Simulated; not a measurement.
Reactions of CH₃ClFNSi₂, SMILES `N#C[SiH](Cl)[SiH2]F`.

Computed with an electronic-structure code on PBE0-D4/def2-TZVP structures; ΔE is electronic, products minus reactants. CCSD(T)/CBS adds triple-zeta CCSD(T) − MP2 to the extrapolated MP2 energy (def2 sets, frozen cores). This one scheme is used for every species, atoms too. No spin–orbit coupling; open shells (•) take unrestricted orbitals. Spin–orbit coupling would lower the free atoms: a little for C, Cl, F, Si. def2 core potentials past Kr. Bonds to Te are less sure, by a few kJ/mol each and by 10 to 20 or more in all where they break to atoms, as the def2 sets lack core-valence functions. Each species was taken in one conformer, which may not be the lowest.

```tsv
reaction	HF/CBS(def2) (kcal/mol)
`N#C[SiH](Cl)[SiH2]F` + HCl → `F[SiH2]Cl` + `N#C[SiH2]Cl`	-32.3
`N#C[SiH](Cl)[SiH2]F` + `CO[SiH](F)S` → `CO[SiH](F)S[SiH2]F` + `N#C[SiH2]Cl`	-20.3
`N#C[SiH](Cl)[SiH2]F` + `CN[SiH3]` → `CN([SiH3])[SiH2]F` + `N#C[SiH2]Cl`	-23.7
`N#C[SiH](Cl)[SiH2]F` → C• + Cl• + F• + 3 H• + N• + 2 Si•	577.7
`N#C[SiH](Cl)[SiH2]F` + `O[SiH](F)F` → `F[SiH2]O[SiH](F)F` + `N#C[SiH2]Cl`	-40.9
`N#C[SiH](Cl)[SiH2]F` + H₂Te → `F[SiH2][TeH]` + `N#C[SiH2]Cl`	-18.2
`N#C[SiH](Cl)[SiH2]F` + H–F → `N#C[SiH](F)Cl` + `F[SiH3]`	-42.8
`N#C[SiH](Cl)[SiH2]F` + H₂ → `F[SiH2][SiH2]Cl` + `C#N`	-1.4
```

**Question.** Give the CCSD(T)/CBS values in the same order. (An estimate is asked.)

**Answer.** The program gave: -27.8, -20.5, -22.6, 811.2, -33.5, -17.7, -34.9, 3.1 kcal/mol.

Largest T1 diagnostic: 0.014, for `C#N`.

Wall times of runs on species here (2 to 13 atoms): PBE0-D4/def2-TZVP relaxation (18 runs), 0.15 s to 1.7 min each on 2 to 4 threads, plus one NVIDIA H100 GPU for one of the runs; PBE0-D4/def2-TZVP vibrational analysis (15 runs), 0.15 s to 2.9 min each on 2 to 4 threads. They ran on various AMD EPYC, Arm Neoverse and Intel Xeon processors (where recorded). Some hosts and some GPUs were shared with other jobs. The program was a development build.
